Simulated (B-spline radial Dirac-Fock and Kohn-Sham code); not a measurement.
# Core-hole lifetimes of At³⁺

System: At³⁺, [Xe] 4f14 5d10 6s2 6p2.

Input file task.json (cfg lists n, l and occupation; rrms is the nuclear radius in fm):

```json
{"items": [{
  "Z": 85,
  "q": 3,
  "cfg": [[1, 0, 2], [2, 0, 2], [2, 1, 6], [3, 0, 2], [3, 1, 6], [3, 2, 10], [4, 0, 2], [4, 1, 6], [4, 2, 10], [4, 3, 14], [5, 0, 2], [5, 1, 6], [5, 2, 10], [6, 0, 2], [6, 1, 2]],
  "A": 210,
  "rrms": 5.5391,
  "do": ["binding", "quiet", "decay"],
  "holes": ["K", "L1", "L2", "L3", "M1", "M2", "M3", "M4", "M5", "N1", "N2", "N3", "N4", "N5", "N6", "N7"]
}]}
```

Launch: `python xray_run.py task.json out`

Level of theory: one-electron (LDA, Dirac) transition rates at Dirac-Fock energies; a radial atomic solver.

Partial widths are in eV. Coster-Kronig decay leaves a hole in the same principal shell; its rates are the weakest part of the model, often 1.5 to 2.5 times too large and more for N holes. Holes without an open Auger channel, or with an unreliable SCF state, are not listed.

```csv
hole,radiative,Auger,Coster-Kronig,total,fluorescence yield,lifetime (fs)
1s,65.9,1.83,0,67.7,0.973,0.00972
2s,1.63,2.12,11.2,14.9,0.110,0.0441
2p1/2,2.84,3.02,0.797,6.65,0.427,0.0990
2p3/2,2.45,4.18,0,6.64,0.370,0.0992
3s,0.0689,1.41,17.5,19.0,0.00362,0.0346
3p1/2,0.0770,1.51,11.8,13.4,0.00574,0.0490
3p3/2,0.0838,1.99,9.05,11.1,0.00753,0.0591
3d3/2,0.105,2.72,0.176,3.00,0.0350,0.220
3d5/2,0.0981,2.88,0,2.97,0.0330,0.221
4s,0.00313,0.295,13.1,13.4,0.000234,0.0492
4p1/2,0.00450,0.306,12.7,13.0,0.000345,0.0505
4p3/2,0.00309,0.339,7.73,8.07,0.000383,0.0815
4d3/2,0.00260,0.461,6.39,6.85,0.000379,0.0960
4d5/2,0.00213,0.524,5.79,6.32,0.000337,0.104
4f5/2,4.13e-05,0.0993,0,0.0994,0.000416,6.62
4f7/2,3.79e-05,0.0953,0,0.0954,0.000398,6.90
```

Values without a named source are computed, but for edge energies of neutral atoms, which are taken from tables.
